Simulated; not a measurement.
Results of a calculation; reference values are marked as such.
Minus the highest occupied eigenvalue as an estimate of the ionisation energy, Po20+ to Po39+. The LB94 potential has the -1/r tail that LDA and GGA lack but no energy functional. Code: a radial shooting solver on a logarithmic mesh with Libxc functionals. Model: Dirac Kohn-Sham, LB94 model potential, spin-unpolarised, spherical densities, finite nucleus; open shells fill j = l - 1/2 first; Fermi nuclear charge, rms radius 5.5628 fm.

species,configuration,HOMO,-e(HOMO) (eV),<r> (bohr),"IE, NIST (eV)",kind
Po20+,[Kr] 4d10 4f14 5s2 5p2,5p1/2,554.80,0.772,560,theory
Po21+,[Kr] 4d10 4f14 5s2 5p1,5p1/2,585.28,0.764,590,theory
Po22+,[Kr] 4d10 4f14 5s2,5s1/2,667.21,0.735,670,theory
Po23+,[Kr] 4d10 4f14 5s1,5s1/2,699.57,0.728,700,theory
Po24+,[Kr] 4d10 4f14,4f7/2,780.77,0.411,740,theory
Po25+,[Kr] 4d10 4f13,4f7/2,832.19,0.405,800,theory
Po26+,[Kr] 4d10 4f12,4f7/2,884.79,0.399,870,theory
Po27+,[Kr] 4d10 4f11,4f7/2,938.56,0.394,930,theory
Po28+,[Kr] 4d10 4f10,4f7/2,993.47,0.388,990,theory
Po29+,[Kr] 4d10 4f9,4f7/2,1049.5,0.383,1060,theory
Po30+,[Kr] 4d10 4f8,4f7/2,1106.7,0.378,1120,theory
Po31+,[Kr] 4d10 4f7,4f7/2,1165.0,0.374,1180,theory
Po32+,[Kr] 4d10 4f6,4f5/2,1232.6,0.365,1250,theory
Po33+,[Kr] 4d10 4f5,4f5/2,1293.6,0.361,1320,theory
Po34+,[Kr] 4d10 4f4,4f5/2,1355.6,0.357,1380,theory
Po35+,[Kr] 4d10 4f3,4f5/2,1418.7,0.352,1440,theory
Po36+,[Kr] 4d10 4f2,4f5/2,1482.9,0.348,1510,theory
Po37+,[Kr] 4d10 4f1,4f5/2,1548.1,0.345,1570,theory
Po38+,[Kr] 4d10,4d5/2,1860.7,0.370,1865,theory
Po39+,[Kr] 4d9,4d5/2,1922.7,0.367,1923,theory

Reference values: NIST Atomic Spectra Database (exp. = measured, semi-emp. = semi-empirical, theory = theoretical value adopted there). Spin polarisation and multiplet splitting are left out.

Beside tabulated values, note that spin-unpolarised runs miss the spin-polarisation part of the exchange energy of open shells.

Time and hardware: 20 timed runs behind this took 0.07 to 0.12 s of wall time each (median 0.095 s), on one thread (processor not recorded).
